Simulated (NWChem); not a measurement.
|  | SMILES | formula | geometry optimised at |
|---|---|---|---|
| A | [Br][Sn][O]C | CH3BrOSn, singlet | PBE0/def2-SVP |
| B | [O]([Sn][Cl])C | CH3ClOSn, singlet | PBE0/def2-SVP |
| C | [Mg]([NH2])[Cl] | MgNH2Cl | PBE0/def2-SVP |
| D | [Mg]([NH2])[Br] | MgNH2Br | PBE0/def2-SVP |

Task: Rank by static isotropic polarisability, lowest first, as NWChem gives it at PBE0/def2-SVPD; def2 core potentials past Kr. Flexible species stand in one conformer each, which need not be the lowest.

Result: C (45.9 bohr³), D (54.9 bohr³), B (73.0 bohr³), A (82.5 bohr³)
